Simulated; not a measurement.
Ideal-gas functions of `B[SiH]1OP1` at 298.15 K and 1 bar, from a frequency run at PBE0-D4/def2-TZVP.

Molar mass 89.9 g/mol, point group C1 (symmetry number 1), electronic degeneracy 1, moments of inertia 57.069, 142.214, 164.88 u Å². Harmonic wavenumbers (cm⁻¹, unscaled): 72, 204, 338, 476, 515, 592, 616, 647, 713, 802, 866, 891, 935, 1143, 2254, 2300, 2597, 2694.

Use S(trans) = R[1.5 ln M + 2.5 ln T − 1.1517]; rotational temperatures θ = 24.2544 K / I; S(rot) = R[ln(√π/σ · √(T³/θAθBθC)) + 1.5]; for each mode x = 1.438777 ν̃/T, S = R[x/(eˣ − 1) − ln(1 − e⁻ˣ)] and H = RT x/(eˣ − 1); 1 cm⁻¹ = 0.0119627 kJ/mol; R = 8.31446 J/(mol·K).

**Question.** By hand: the entropy, in J/(mol·K).

**Answer.** Translation 165.0. Rotation: θ = 0.425, 0.1705, 0.1471 K, giving 107.2. Vibration, mode by mode: 17.15, 8.77, 5.11, 3.02, 2.60, 1.94, 1.77, 1.57, 1.22, 0.86, 0.67, 0.61, 0.51, 0.22, 0.00, 0.00, 0.00, 0.00, in all 46.0. Electronic 0.0. Sum 318.2 J/(mol·K).

**Question.** By hand: H − E and G − E in kJ/mol, counted from the electronic energy.

**Answer.** Zero-point energy ½ × 18655 × 0.0119627 = 111.6; thermal vibration 7.9; translation, rotation and pV give 4 RT = 9.9. H − E = 129.4 kJ/mol, and G − E = 129.4 − 298.15 × 318.2/1000 = 34.5 kJ/mol.

Vibration gives 14 % of the entropy, 17.1 J/(mol·K) of it from the mode under 150 cm⁻¹: soft modes count most, and the harmonic formula is weakest for them. The sum counts one conformer and one mirror image; others add a mixing term.

Wall times of runs on this molecule (8 atoms): PBE0-D4/def2-TZVP relaxation, 38 s; PBE0-D4/def2-TZVP vibrational analysis, 1.7 min. They ran on 2 threads of Arm Neoverse V2. The hosts were shared, so the times are rough. The program was a development build.
